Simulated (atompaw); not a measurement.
## Scattering properties, PAW (atompaw) potential for Lr

| Property | Result |
| --- | --- |
| Element | Lr |
| Generator | atompaw 4.2.0.5 |
| Type | PAW |
| Functional | PBE |
| Relativity | scalar-relativistic |
| Frozen core | [Xe] 4f14 5d10 |
| Valence charge | 25 |
| Reference configuration | 5f13 6s2 6p6 6d1 7s2 7p1 |
| Partial waves | 6s (bound): rc 1.55 bohr; 7s (bound): rc 3.00 bohr; 6p (bound): rc 2.65 bohr; 7p (bound): rc 2.50 bohr; 6d (bound): rc 3.00 bohr; 6d channel at 0.55 Ry: rc 3.00 bohr; 5f (bound): rc 0.90 bohr; 5f channel at -0.95 Ry: rc 0.90 bohr |
| Local potential | bessel scheme, radius 2.30 bohr |
| Core correction | smooth core density matched at 2.30 bohr |
| Augmentation charge | sinc compensation charge, radius 2.55 bohr; PAW radius 3.00 bohr; waves and projectors: custom rrkj gramschmidtortho |

The phase is arctan(r·u′/u) with u = r·R(r), unwrapped; energies in Ry, scanned from -8 to 5 Ry. A pole is an energy at which the radial function vanishes at the test radius. The pseudo phase is shifted by a multiple of π to meet the all-electron one at the reference energy, and phase errors are pseudo minus all-electron; the curves can meet again beyond the range given. Levels narrower than the energy grid can be missing from the lists of poles.

```
channel  radius (bohr)  reference energy (Ry)  poles, all-electron  poles, pseudo  unbroken range about the reference energy with phases within 0.05 rad  phase error 1 Ry above the reference energy (rad)
      s           3.02                  -0.53          -5.74, 1.08    -5.74, 0.90                                                              below 1.4                                             -0.017
      p           3.02                  -0.15          -2.54, 2.96    -2.54, 3.06                                                        the whole range                                             +0.005
      d           3.02                  -0.31                 0.30           0.30                                                              below 2.3                                             -0.000
      f           3.02                  -1.44          -1.41, 3.22    -1.41, 3.28                                                              below 4.9                                             +0.000
```

Phases in the s channel:

```csv
E (Ry),all-electron,pseudo
-8.00,1.445,1.444
-7.76,1.442,1.442
-7.52,1.440,1.439
-7.28,1.437,1.436
-7.04,1.435,1.433
-6.80,1.431,1.430
-6.56,1.428,1.427
-6.32,1.424,1.423
-6.08,1.418,1.417
-5.84,1.401,1.399
-5.60,-1.713,-1.714
-5.36,-1.725,-1.727
-5.12,-1.732,-1.733
-4.88,-1.738,-1.740
-4.64,-1.744,-1.746
-4.40,-1.750,-1.752
-4.16,-1.757,-1.760
-3.92,-1.765,-1.768
-3.68,-1.774,-1.777
-3.44,-1.784,-1.788
-3.20,-1.796,-1.800
-2.96,-1.810,-1.814
-2.72,-1.827,-1.831
-2.48,-1.847,-1.852
-2.24,-1.873,-1.879
-2.00,-1.907,-1.913
-1.76,-1.954,-1.961
-1.52,-2.023,-2.030
-1.28,-2.134,-2.142
-1.04,-2.335,-2.343
-0.80,-2.755,-2.761
-0.56,-3.491,-3.491
-0.32,-4.070,-4.073
-0.08,-4.349,-4.357
0.16,-4.494,-4.505
0.40,-4.580,-4.596
0.64,-4.639,-4.660
0.88,-4.683,-4.709
1.12,-4.718,-4.751
1.36,-4.747,-4.791
1.60,-4.774,-4.832
1.84,-4.800,-4.880
2.08,-4.826,-4.940
2.32,-4.854,-5.028
2.56,-4.885,-5.179
2.80,-4.921,-5.503
3.04,-4.968,-6.263
3.28,-5.031,-7.054
3.52,-5.124,-7.396
3.76,-5.276,-7.550
4.00,-5.559,-7.636
4.24,-6.106,-7.691
4.48,-6.783,-7.730
4.72,-7.200,-7.760
4.96,-7.412,-7.783
```

Timing: the atompaw run behind this took 15 s (wall time) on one thread (processor not recorded).
